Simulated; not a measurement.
Reactions of `[NH2][AlH][SiH](F)[SiH3]`.

Gas-phase electronic energies from the program, PBE0-D4/def2-TZVP geometries. CCSD(T)/CBS adds triple-zeta CCSD(T) − MP2 to the extrapolated MP2 energy (def2 sets, frozen cores). This one scheme is used for every species. Functionals use def2-TZVPP. B3LYP here is the variant with VWN-RPA as its local correlation; programs differ in this. No spin–orbit coupling; open shells (•) take unrestricted orbitals. Each species was taken in one conformer, which may not be the lowest.

```json
{"reaction": "`[NH2][AlH][SiH](F)[SiH3]` + HCl → `F[SiH]([SiH3])Cl` + `[NH2][AlH2]`", "PBE-D4 (kJ/mol)": "-87", "B3LYP-D4 (kJ/mol)": "-102", "PBE0-D4 (kJ/mol)": "-93"}
{"reaction": "`[NH2][AlH][SiH](F)[SiH3]` + `CO[SiH]([SiH3])Cl` → `CO[SiH](F)[SiH3]` + `[NH2][AlH][SiH]([SiH3])Cl`", "PBE-D4 (kJ/mol)": "-16", "B3LYP-D4 (kJ/mol)": "-16", "PBE0-D4 (kJ/mol)": "-17"}
{"reaction": "`[NH2][AlH][SiH](F)[SiH3]` + CH₃OH → `C[O][AlH][NH2]` + `F[SiH2][SiH3]`", "PBE-D4 (kJ/mol)": "-106", "B3LYP-D4 (kJ/mol)": "-131", "PBE0-D4 (kJ/mol)": "-113"}
{"reaction": "`[NH2][AlH][SiH](F)[SiH3]` + `COC=S` → `[NH2][AlH][CH]=S` + `CO[SiH](F)[SiH3]`", "PBE-D4 (kJ/mol)": "-82", "B3LYP-D4 (kJ/mol)": "-114", "PBE0-D4 (kJ/mol)": "-96"}
{"reaction": "`[NH2][AlH][SiH](F)[SiH3]` + `N=CC=O` → `O=C[SiH](F)[SiH3]` + `N=[CH][AlH][NH2]`", "PBE-D4 (kJ/mol)": "39", "B3LYP-D4 (kJ/mol)": "26", "PBE0-D4 (kJ/mol)": "40"}
{"reaction": "`[NH2][AlH][SiH](F)[SiH3]` + `[AlH2][CH2]Cl` → `[NH2][AlH][Cl]` + `F[SiH]([SiH3])[CH2][AlH2]`", "PBE-D4 (kJ/mol)": "-256", "B3LYP-D4 (kJ/mol)": "-262", "PBE0-D4 (kJ/mol)": "-267"}
{"reaction": "`[NH2][AlH][SiH](F)[SiH3]` → `[NH2][AlH]`• + `F[SiH][SiH3]`•", "PBE-D4 (kJ/mol)": "285", "B3LYP-D4 (kJ/mol)": "285", "PBE0-D4 (kJ/mol)": "288"}
{"reaction": "`[NH2][AlH][SiH](F)[SiH3]` + HCl → `[NH2][AlH][SiH]([SiH3])Cl` + H–F", "PBE-D4 (kJ/mol)": "15", "B3LYP-D4 (kJ/mol)": "23", "PBE0-D4 (kJ/mol)": "13"}
{"reaction": "`[NH2][AlH][SiH](F)[SiH3]` + NH₃ → `[NH2][AlH][NH2]` + `F[SiH2][SiH3]`", "PBE-D4 (kJ/mol)": "-62", "B3LYP-D4 (kJ/mol)": "-82", "PBE0-D4 (kJ/mol)": "-69"}
{"reaction": "`[NH2][AlH][SiH](F)[SiH3]` + `CC(C)C=O` → `C[CH](C)[AlH][NH2]` + `O=C[SiH](F)[SiH3]`", "PBE-D4 (kJ/mol)": "49", "B3LYP-D4 (kJ/mol)": "41", "PBE0-D4 (kJ/mol)": "52"}
```

**Question.** Give the CCSD(T)/CBS values in the same order. (An estimate is asked.)

**Answer.** The program gave: -103, -18, -130, -130, 25, -274, 304, 17, -85, 42 kJ/mol.

Largest T1 diagnostic: 0.017, for `COC=S`.

Wall-clock times of runs on species here (2 to 15 atoms): PBE-D4/def2-TZVPP single point (25 runs), 0.2 to 7 s each on 2 to 4 threads, plus one NVIDIA H100 GPU for one of the runs; B3LYP-D4/def2-TZVPP single point (25 runs), 0.25 to 9 s each on 2 to 4 threads, plus one NVIDIA H100 GPU for one of the runs; CCSD(T)/def2-TZVPP single point (25 runs), 0.25 s to 5.5 min each on 2 to 4 threads, plus one NVIDIA H100 GPU for 3 of the runs; PBE0-D4/def2-TZVP vibrational analysis (20 runs), 1.2 s to 3.3 min each on 2 to 4 threads, plus one NVIDIA H100 GPU for one of the runs. They ran on various AMD EPYC, Arm Neoverse and Intel Xeon processors (where recorded). Some hosts and some GPUs were shared with other jobs. The program was a development build.
